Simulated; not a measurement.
Values are calculated unless marked as measured or tabulated.
Ra44+, 44 electrons, occupied as [Kr] 4d8. Level of theory: scalar-relativistic Kohn-Sham, LDA (Slater exchange, VWN5 correlation), spin-polarised, spherical densities, finite nucleus; open shells are filled with parallel spins first (spin-orbit coupling, left out, can overturn this in heavy ions); Fermi nuclear charge, rms radius 5.7211 fm (a radial shooting solver on a logarithmic mesh with Libxc functionals).

Normalised radial functions P(r) = r R(r), r in bohr:

| r | 4s down | 5s down |
|---|---|---|
| 0.001384 | 0.3424 | 0.2179 |
| 0.001572 | 0.3700 | 0.2355 |
| 0.001787 | 0.3985 | 0.2536 |
| 0.002031 | 0.4277 | 0.2722 |
| 0.002309 | 0.4572 | 0.2909 |
| 0.002624 | 0.4863 | 0.3093 |
| 0.002982 | 0.5143 | 0.3271 |
| 0.003389 | 0.5403 | 0.3436 |
| 0.003852 | 0.5632 | 0.3581 |
| 0.004343 | 0.5806 | 0.3691 |
| 0.004936 | 0.5932 | 0.3770 |
| 0.00561 | 0.5979 | 0.3798 |
| 0.006377 | 0.5925 | 0.3761 |
| 0.007247 | 0.5746 | 0.3645 |
| 0.008237 | 0.5418 | 0.3433 |
| 0.009362 | 0.4915 | 0.3109 |
| 0.01064 | 0.4214 | 0.2658 |
| 0.01209 | 0.3298 | 0.2071 |
| 0.01374 | 0.2157 | 0.1340 |
| 0.01562 | 0.0797 | 0.0470 |
| 0.01761 | -0.0657 | -0.0459 |
| 0.02002 | -0.2352 | -0.1539 |
| 0.02275 | -0.4118 | -0.2661 |
| 0.02586 | -0.5839 | -0.3750 |
| 0.02939 | -0.7366 | -0.4706 |
| 0.0334 | -0.8513 | -0.5410 |
| 0.03796 | -0.9079 | -0.5730 |
| 0.04315 | -0.8864 | -0.5537 |
| 0.04904 | -0.7707 | -0.4730 |
| 0.05574 | -0.5530 | -0.3266 |
| 0.06284 | -0.2612 | -0.1337 |
| 0.07142 | 0.1220 | 0.1154 |
| 0.08118 | 0.5376 | 0.3792 |
| 0.09226 | 0.9240 | 0.6142 |
| 0.1049 | 1.2073 | 0.7689 |
| 0.1192 | 1.3141 | 0.7935 |
| 0.1355 | 1.1893 | 0.6543 |
| 0.154 | 0.8152 | 0.3489 |
| 0.175 | 0.2259 | -0.0810 |
| 0.1989 | -0.4894 | -0.5470 |
| 0.226 | -1.2008 | -0.9268 |
| 0.2548 | -1.7399 | -1.0919 |
| 0.2896 | -2.0730 | -0.9794 |
| 0.3292 | -2.1094 | -0.5559 |
| 0.3741 | -1.8785 | 0.0950 |
| 0.4252 | -1.4744 | 0.8064 |
| 0.4833 | -1.0182 | 1.3815 |
| 0.5493 | -0.6142 | 1.6681 |
| 0.6243 | -0.3199 | 1.6205 |
| 0.7096 | -0.1417 | 1.3135 |
| 0.8064 | -0.0525 | 0.8958 |
| 0.9093 | -0.0172 | 0.5331 |
| 1.033 | -0.0042 | 0.2556 |
| 1.175 | -0.0008 | 0.1000 |
| 1.335 | -0.0001 | 0.0312 |
| 1.517 | 0.0000 | 0.0076 |
| 1.724 | 0.0000 | 0.0014 |

4s down: eigenvalue -2934.8 eV, 3 radial nodes at r = 0.0167, 0.0687, 0.182 bohr, <r> = 0.321 bohr, 90 % of the charge inside 0.456 bohr. 5s down (empty): eigenvalue -1626.1 eV, 4 radial nodes at r = 0.0166, 0.0674, 0.171, 0.368 bohr, <r> = 0.562 bohr, 90 % of the charge inside 0.780 bohr.

Run time: the run behind this took 0.19 s on one thread (processor not recorded).
